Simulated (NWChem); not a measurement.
System: InH2SCl2F; SMILES of its parts S.[F][In]([Cl])[Cl]

NWChem input:

```
start job
memory heap 200 mb stack 900 mb global 1100 mb
geometry units angstroms
  In     0.200329     0.115904    -0.092221
  F      0.371195     1.570631     1.306394
  Cl     1.713962    -1.591878     0.140780
  Cl    -0.746911     0.820555    -2.059575
  S     -1.904976    -0.508218     1.551430
  H     -1.035808    -0.301597     2.542207
  H     -2.193885     0.792057     1.475520
end
basis spherical
  * library def2-svp
end
ecp
  In library def2-ecp
end
dft
  xc pbe0
  iterations 150
end
driver
  maxiter 120
end
task dft optimize
```

Not confirmed as a minimum by frequencies. def2 effective core potentials on In; no spin-orbit coupling.

The level has its own optimisation.

Problem. What results follow from this input? (PBE0/def2-SVP with def2 effective core potentials on In.) Quantities: r F–In (Å); r In–S (Å); dipole (D).

Solution. 
| Quantity | Result |
|---|---|
| r F–In (Å) | 1.976 |
| r In–S (Å) | 2.735 |
| dipole (D) | 3.89 |
